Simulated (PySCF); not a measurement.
CH6BeOSSi. Atoms are numbered in the order given.

```xyz
11

Be    -0.0590     0.3864    -0.1304
S     -1.5276     1.5711     0.1392
C     -2.6310     0.5121     1.1799
H     -2.9492    -0.4013     0.6427
H     -3.5297     1.1187     1.4000
H     -2.1517     0.2376     2.1386
O      1.0466    -0.4852    -0.3426
Si     2.3260    -1.5219    -0.5881
H      1.8437    -2.7861    -1.2460
H      2.9650    -1.8703     0.7286
H      3.3498    -0.8666    -1.4736
```

The structure is a stationary point at PBE-D3(BJ)/def2-SVP. The structure was generated by enumeration; whether it is a known compound was not checked. The values are those of a single conformer.

Computed with PBE/def2-TZVP run with PySCF.

ESP charges are fitted to the potential on shells at 1.4 to 2.0 van der Waals radii. Atomic charges (e):

```
atom  meta-Löwdin  Löwdin    IAO  ESP fit
----  -----------  ------  -----  -------
Be1          1.30   -0.23   1.50     0.44
S2          -0.58    0.39      ?    -0.30
C3          -0.39   -0.50  -0.50    -0.43
H4           0.13    0.12      ?     0.15
H5           0.14    0.12      ?     0.20
H6           0.13    0.12      ?     0.15
O7          -1.12   -0.04  -1.24    -0.27
Si8          0.69    0.15      ?     0.17
H9          -0.10   -0.04  -0.14    -0.04
H10         -0.10   -0.04  -0.14    -0.04
H11         -0.10   -0.04  -0.14    -0.03
```

Question: Some entries are withheld; supply them. (Estimate from the structure and the level; the computed values follow.)

Answer: 
- S2, IAO: -0.65
- H4, IAO: 0.16
- H5, IAO: 0.17
- H6, IAO: 0.16
- Si8, IAO: 0.82
